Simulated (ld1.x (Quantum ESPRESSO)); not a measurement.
# Building the PAW potential for caesium (Cs) (LDA (PZ), fully relativistic).

Cs (Z = 55), PAW, made with ld1.x (Quantum ESPRESSO) 7.5 (LDA (PZ), fully relativistic). Core [Xe], reference 5d0 6s1 6p0. Waves: 6s (bound): rcut 2.90, rcutus 3.85 bohr; 6s channel at 0.55 Ry: rcut 2.90, rcutus 3.85 bohr; 6p (bound, empty): rcut 3.15, rcutus 4.00 bohr; 6p channel at 0.45 Ry: rcut 3.15, rcutus 4.00 bohr; 5d (bound, empty): rcut 2.60, rcutus 3.60 bohr; 5d channel at 3.45 Ry: rcut 2.60, rcutus 3.60 bohr. Local part: all-electron potential smoothed inside 2.75 bohr (lloc = -1). Core correction: a·sin(br)/r model core, default radius (ld1.x builds one for every PAW set, though the input has nlcc=.false.). Augmentation charge: GAUSS, radius 2.55 bohr.

Open shells are filled in proportion to 2j + 1 (rel_dist='average').

All-electron outer shells of the reference configuration (LDA (PZ), scalar-relativistic, ld1.x):

```csv
shell,level (eV),outermost node (bohr),outermost maximum (bohr)
5s,-26.90,0.82,1.54
5p,-13.61,0.89,1.76
6s,-2.23,2.10,4.68
6p,-0.78,2.61,6.55
5d,-0.48,1.06,3.46
```

**Question.** Is a potential produced?

**Answer.** No. ld1.x (Quantum ESPRESSO) 7.5 stopped with "new_paw_hamiltonian: negative rho": the spherical valence density built from the smooth waves and the augmentation charge turned negative at some radius.

The run behind this lasted 0.85 s of wall time on one thread (processor not recorded).
